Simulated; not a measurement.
Mo+, 41 electrons, occupied as [Ar] 3d10 4p6 4d5 5p2 (not the ground configuration).

Method: Dirac Kohn-Sham, PBEsol, spin-unpolarised, spherical densities, finite nucleus; open shells are shared between the two j in proportion to 2j + 1; Fermi nuclear charge, rms radius 4.4091 fm; computed with a radial shooting solver on a logarithmic mesh with Libxc functionals.

Energy parts (eV):
| part | energy |
|---|---|
| total | -109975.802 |
| kinetic | 114013.867 |
| electron-nucleus | -264918.061 |
| Hartree | 44207.627 |
| exchange-correlation | -3279.235 |

Orbitals (lengths in bohr, moments of r in powers of bohr; r(90%) holds 90 % of the orbital's charge):
orbital      occ.  eigenvalue (eV)  r(90%)   <1/r>      <r^4>      <r>
1s1/2           2        -19826.51  0.0630   43.53  7.218e-06  0.03518
2s1/2           2        -2820.999   0.238   9.908   0.001336   0.1534
2p1/2           2        -2597.794   0.214   9.887  0.0008868   0.1308
2p3/2           4        -2491.306   0.220   9.414  0.0009928   0.1354
3s1/2           2        -500.2633   0.634   3.391    0.06874   0.4287
3p1/2           2        -415.2862   0.640   3.291    0.07108   0.4232
3p3/2           4        -397.7245   0.655   3.177    0.07807   0.4337
3d3/2           4        -247.3013   0.660   2.990    0.08101   0.4126
3d5/2           6        -243.9720   0.665   2.960    0.08350   0.4160
4s1/2           0         -84.6587    1.57   1.265      2.643    1.084
4p1/2           2         -59.7994    1.73   1.153      3.860    1.174
4p3/2           4         -57.0854    1.77   1.121      4.235    1.202
4d3/2           2         -20.1435    2.46  0.8420      15.92    1.578
4d5/2           3         -19.8343    2.48  0.8344      16.48    1.591
5p1/2    0.666667          -9.1064    5.08  0.3691      283.9    3.467
5p3/2     1.33333          -8.8218    5.19  0.3602      308.6    3.544
5d3/2           0          -3.3369    8.55  0.2223       2248    5.742
5d5/2           0          -3.3149    8.59  0.2212       2295    5.772

The highest occupied level is 5p3/2 at -8.822 eV. The configuration is held as typed, so some empty levels lie below it. The density falls to 0.001 e/bohr^3 at r = 4.84 bohr.

Time and hardware: the calculation behind this needed 0.18 s of wall time on one thread (processor not recorded).
